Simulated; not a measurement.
Kinetic energies: the exact non-interacting value of the Kohn-Sham orbitals and orbital-free approximations, in hartree. Species: N3+ [He] 2s2; Te+ [Kr] 4d10 5s2 5p3; Mo+ [Kr] 4d5; S14+ [He]. Method: non-relativistic Kohn-Sham, PBE, spin-polarised, spherical densities, point nucleus; computed with a radial shooting solver on a logarithmic mesh with Libxc functionals. Every spin shell is full or empty, so the densities are truly spherical. Functionals are evaluated on that one density, not self-consistently.

functional,N3+,Te+,Mo+,S14+
exact,51.0416,6611.02,3975.02,245.916
Thomas-Fermi,45.636,6265.1,3753.5,225.08
von Weizsacker,45.891,2712.4,1750.8,245.92
TF + vW,91.527,8977.5,5504.3,470.99
TF + vW/9,50.735,6566.5,3948.1,252.40
LC94,50.748,6615.6,3978.1,251.18
APBEK,50.762,6618.9,3980.7,250.81
revAPBEK,51.160,6630.5,3988.5,253.00
Perdew 92,50.745,6567.1,3948.4,252.46
Thakkar,50.849,6572.4,3955.1,251.68
LKT,77.134,7860.6,4791.8,399.46
PG1,73.435,7592.1,4618.7,381.41
DePristo-Kress,50.059,6604.5,3972.6,252.80
Ernzerhof,51.740,6584.4,3960.4,261.99

Timing: 4 timed runs behind this took 0.11 to 0.35 s of wall time each, on one thread (processor not recorded).
